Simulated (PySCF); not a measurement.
## Finite-field polarisability of Po²⁺ (polonium, charge +2)

[Xe] 4f14 5d10 6s2 6p2, high-spin 3P determinant. All numbers are calculated (PySCF 2.14, a scalar-relativistic core potential, in def2-QZVPPD with the def2 core potential (60 electrons) (8s7p5d4f1g, 91 functions)). Frozen: 5s2 5p6 5d10. Energy changes in a uniform field (μhartree):

```json
{"axis": "x", "F (au)": "0.0036", "HF": "-102.165", "MP2": "-102.047", "CCSD": "-102.124", "CCSD(T)": "-102.172"}
{"axis": "x", "F (au)": "0.0072", "HF": "-408.692", "MP2": "-408.223", "CCSD": "-408.530", "CCSD(T)": "-408.720"}
{"axis": "y", "F (au)": "0.0034", "HF": "-99.754", "MP2": "-99.775", "CCSD": "-99.999", "CCSD(T)": "-100.055"}
{"axis": "y", "F (au)": "0.0068", "HF": "-399.110", "MP2": "-399.193", "CCSD": "-400.091", "CCSD(T)": "-400.314"}
```

By symmetry the remaining axis equals y.

Derive α along x at CCSD(T) from the two fields.

With ΔE = −αF²/2 − γF⁴/24, α = −(16 ΔE(F) − ΔE(2F))/(6F²) = 15.77 bohr³.

And the mean polarisability at each level?

The components xx, yy, zz at CCSD(T) are 15.77, 17.31, 17.31, the third axis being equal by symmetry to one of the two computed. Means: HF 16.76, MP2 16.76, CCSD 16.79, CCSD(T) 16.80 bohr³.

Spin-orbit coupling is strong in this species (close to jj coupling), so the high-spin LS determinant is a model state, not a physical level.
